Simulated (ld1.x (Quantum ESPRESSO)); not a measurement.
# Which change was made? (Md, TM)

| Item | Value |
| --- | --- |
| Element | Md (Z = 101) |
| Generator | ld1.x (Quantum ESPRESSO) 7.5 |
| Type | norm-conserving Troullier–Martins (Kleinman–Bylander form) |
| Functional | PBE |
| Relativity | scalar-relativistic |
| Frozen core | [Xe] 4f14 |
| Valence charge | 33 |
| Reference configuration | 5d10 5f13 6s2 6p6 6d0 7s2 7p0 |
| Partial waves | 6s (bound): rc 1.55 bohr; 6p (bound): rc 2.75 bohr; 5d (bound): rc 1.25 bohr; 5f (bound): rc 1.15 bohr |
| Local potential | all-electron potential smoothed inside 2.20 bohr (lloc = -2) |
| Core correction | none |

Occupied shells without a wave of their own: 7s. They enter only through the test configuration that unscreens the potential.

Cutoffs, loose and tight: the cutoffs (Ry, on a coarse ladder) from which the occupation-weighted sum of valence levels, in a spherical-Bessel basis at the reference potential, stays within 10 and 1 mRy of its value at 400 Ry. They do not see the model core or the augmentation charge, which bear on the density cutoff. Test errors are all-electron minus pseudo excitation energies from the reference, over the configurations 5d10 5f13 6s2 6p6 6d0 7s1 7p0; 5d10 5f13 6s2 6p6 6d0 7s0 7p0; 5d10 5f12 6s2 6p6 6d0 7s0 7p0; 5d10 5f13 6s2 6p6 6d0 7s0 7p1; 5d10 5f13 6s2 6p6 6d1 7s0 7p0; 5d10 5f13 6s2 6p6 6d0 7s0 7p2; 5d10 5f11 6s2 6p6 6d0 7s0 7p0; variants that change the core or the reference have their own tests.

The base gives: outcome: generated, misses its reference levels by 0.29 eV; cutoff, loose: 200 Ry; cutoff, tight: 300 Ry; bound ghosts: none; largest test error (meV): -2731.

Question: After one change the result is: outcome: generated; cutoff, loose: 200 Ry; cutoff, tight: 300 Ry; bound ghosts: none; largest test error (meV): -1773. Which change was it?
A. local potential all-electron potential smoothed inside 2.68 bohr (lloc = -2)
B. local potential all-electron potential smoothed inside 2.08 bohr (lloc = -2)
C. local potential all-electron potential smoothed inside 2.44 bohr (lloc = -2)

Answer: C. The others give: local potential all-electron potential smoothed inside 2.68 bohr (lloc = -2) → outcome: generated, misses its reference levels by 0.45 eV; cutoff, loose: 200 Ry; cutoff, tight: 300 Ry; bound ghosts: none; largest test error (meV): +2608 | local potential all-electron potential smoothed inside 2.08 bohr (lloc = -2) → outcome: generated, misses its reference levels by 0.73 eV; cutoff, loose: 200 Ry; cutoff, tight: 300 Ry; bound ghosts: none; largest test error (meV): -6350.

Cost: 4 timed runs behind this needed 2.4 s of wall time each, on one thread (processor not recorded).
